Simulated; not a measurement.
Results of the Gaussian-basis code of the program.

C₂H₆Cl₂SSi₂ (`C=C[SiH](Cl)S[SiH2]Cl`). Total charge 0; spin multiplicity 1. Geometry: relaxed with PBE0-D4/def2-TZVP. It is one conformer, not always the lowest.

```xyz
13

C    -0.695   -1.754    0.787
C    -1.154   -0.530    0.543
Si   -1.089    0.290   -1.111
Cl   -0.448   -1.057   -2.519
S     0.169    2.019   -1.078
Si    1.695    1.397    0.262
Cl    2.706   -0.262   -0.395
H    -0.743   -2.195    1.778
H    -0.250   -2.362    0.006
H    -1.585    0.045    1.361
H    -2.406    0.801   -1.550
H     1.156    1.078    1.600
H     2.644    2.530    0.316
```

Question: What is the dipole moment at r2SCAN/def2-TZVPP? (Estimate.)

Answer: The calculation gave: 2.31 D, with components (-0.87, -0.05, 2.14) D in this frame, pointing from negative to positive charge.

Question: And with PBE, B3LYP, ωB97M-V? (Estimate.)

Answer: The calculation gave: PBE 2.20 D, B3LYP 2.32 D, ωB97M-V 2.31 D.

Question: Give the Mulliken charges with r2SCAN, B3LYP, ωB97M-V in def2-TZVPP. (An estimate is asked.)

Answer: The calculation gave: 
| atom | r2SCAN | B3LYP | ωB97M-V |
| --- | --- | --- | --- |
| C1 | -0.09 | -0.15 | -0.13 |
| C2 | -0.27 | -0.26 | -0.31 |
| Si3 | 0.59 | 0.54 | 0.43 |
| Cl4 | -0.24 | -0.23 | -0.19 |
| S5 | -0.33 | -0.31 | -0.26 |
| Si6 | 0.50 | 0.46 | 0.32 |
| Cl7 | -0.23 | -0.23 | -0.20 |
| H8 | 0.09 | 0.12 | 0.12 |
| H9 | 0.09 | 0.11 | 0.11 |
| H10 | 0.09 | 0.11 | 0.12 |
| H11 | -0.07 | -0.06 | -0.01 |
| H12 | -0.06 | -0.05 | -0.01 |
| H13 | -0.06 | -0.04 | 0.00 |

B3LYP here is the variant with VWN-RPA as its local correlation; programs differ in this.

Wall times of runs on this molecule (13 atoms): PBE0-D4/def2-TZVPP single point, 3.3 s; wB97M-V/def2-TZVPP single point, 4.9 s; PBE0-D4/def2-TZVP relaxation, 25 s. They ran on one NVIDIA H100 GPU, with 2 threads of AMD EPYC 7R13. The hosts and some GPUs were shared, and the program was a development build.
